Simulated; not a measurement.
Reactions of CH8N2Si2 (`C=N[SiH](N)[SiH3]`).

Program: an electronic-structure code. Geometries: PBE0-D4/def2-TZVP. ΔE: electronic, gas phase. CCSD(T)/CBS is the MP2 limit (def2-TZVPP, def2-QZVPP) plus CCSD(T) − MP2 in def2-TZVPP, frozen cores. This one scheme is used for every species, atoms too. Functionals use def2-TZVPP. Open shells (•) are unrestricted, without spin–orbit coupling. Spin–orbit coupling would lower the free atoms: a little for C, Si. One conformer a species, not always the lowest.

```tsv
reaction	CCSD(T)/CBS(def2) (eV)
`C=N[SiH](N)[SiH3]` + `N=C[SiH2]N` → `C=N[SiH2]N` + `N=C([SiH3])[SiH2]N`	0.05
`C=N[SiH](N)[SiH3]` + `[SiH3]P` → `[SiH3]P[SiH3]` + `C=N[SiH2]N`	?
`C=N[SiH](N)[SiH3]` + `[OH][Al]([SH])[SH]` → `[SiH3][O][Al]([SH])[SH]` + `C=N[SiH2]N`	-1.19
`C=N[SiH](N)[SiH3]` → `[SiH3][SiH]1NCN1`	0.47
`C=N[SiH](N)[SiH3]` + `C=C[Si](N)(O)Cl` → `C=N[SiH]([SiH3])Cl` + `C=C[Si](N)(N)O`	-0.16
`C=N[SiH](N)[SiH3]` + `BO` → `BO[SiH](N)[SiH3]` + `C=N`	-0.58
`C=N[SiH](N)[SiH3]` + `C=CN[SiH2]Cl` → `C=CN([SiH3])[SiH2]Cl` + `C=N[SiH2]N`	-0.45
`C=N[SiH](N)[SiH3]` + NH₃ → `N[SiH](N)[SiH3]` + `C=N`	-0.11
`C=N[SiH](N)[SiH3]` + H₂O → `C=N[SiH](N)O` + SiH₄	?
`C=N[SiH](N)[SiH3]` → C• + 8 H• + 2 N• + 2 Si•	?
```

Q: Fill in the missing values. (Estimate.)

A: The calculation gave: `C=N[SiH](N)[SiH3]` + `[SiH3]P` → `[SiH3]P[SiH3]` + `C=N[SiH2]N`: -0.35 eV; `C=N[SiH](N)[SiH3]` + H₂O → `C=N[SiH](N)O` + SiH₄: -1.23 eV; `C=N[SiH](N)[SiH3]` → C• + 8 H• + 2 N• + 2 Si•: +46.18 eV.

Largest T1 diagnostic: 0.014, for `BO`.

Wall-clock times of runs on species here (3 to 14 atoms): PBE0-D4/def2-TZVPP single point (22 runs), 0.2 to 5.5 s each on 2 to 4 threads, plus one NVIDIA H100 GPU for 3 of the runs; PBE0-D4/def2-TZVP vibrational analysis (13 runs), 0.8 s to 3 min each on 2 to 4 threads. They ran on various AMD EPYC, Arm Neoverse and Intel Xeon processors (where recorded). Some hosts and some GPUs were shared, so the times are rough. The program was a development build.
